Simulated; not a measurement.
`BC[SiH2]CC` and `CC[SiH2]C#N` differ in one atom or group.

PBE0-D4/def2-TZVP geometries, multiplicity 1. Each molecule was computed in one conformer, which needn't be the lowest.

| property | `BC[SiH2]CC` |
| --- | --- |
| HOMO–LUMO gap (PBE0/def2-TZVPP) / eV | 7.21 |
| HOMO–LUMO gap (B3LYP/def2-TZVPP) / eV | 6.80 |
| HOMO energy (B3LYP/def2-TZVPP) / eV | -8.25 |
| HOMO energy (PBE0/def2-TZVPP) / eV | -8.44 |
| LUMO energy (B3LYP/def2-TZVPP) / eV | -1.44 |
| HOMO–LUMO gap (ωB97M-V/def2-TZVPP) / eV | 11.32 |

Give the same properties after the change, and the shifts. (An estimate is asked.)

The calculation gave: 
```tsv
property	`CC[SiH2]C#N`	shift
HOMO–LUMO gap (PBE0/def2-TZVPP) / eV	8.57	1.36
HOMO–LUMO gap (B3LYP/def2-TZVPP) / eV	8.14	1.34
HOMO energy (B3LYP/def2-TZVPP) / eV	-8.85	-0.60
HOMO energy (PBE0/def2-TZVPP) / eV	-9.05	-0.61
LUMO energy (B3LYP/def2-TZVPP) / eV	-0.71	0.73
HOMO–LUMO gap (ωB97M-V/def2-TZVPP) / eV	12.68	1.36
```

With PBE0 the HOMO falls by 0.61 eV and the LUMO rises by 0.75 eV, so the gap widens by about 1.36 eV. PBE moves the HOMO by -0.58 eV and ωB97M-V by -0.60 eV.

B3LYP here is the variant with VWN-RPA as its local correlation; programs differ in this.

Positive LUMOs are unbound, so they and the gaps depend on the basis.

Wall-clock times of runs on species here (12 to 16 atoms): PBE0-D4/def2-TZVPP single point (2 runs), 2.1 to 4.9 s each; B97M-V/def2-TZVPP single point, 8.5 s; PBE0-D4/def2-TZVP relaxation (2 runs), 17 to 67 s each; PBE0-D4/def2-TZVP vibrational analysis, 2.6 min. They ran on 4 threads of Arm Neoverse V1 or Arm Neoverse V2 (where recorded). Some hosts were shared with other jobs. The program was a development build.
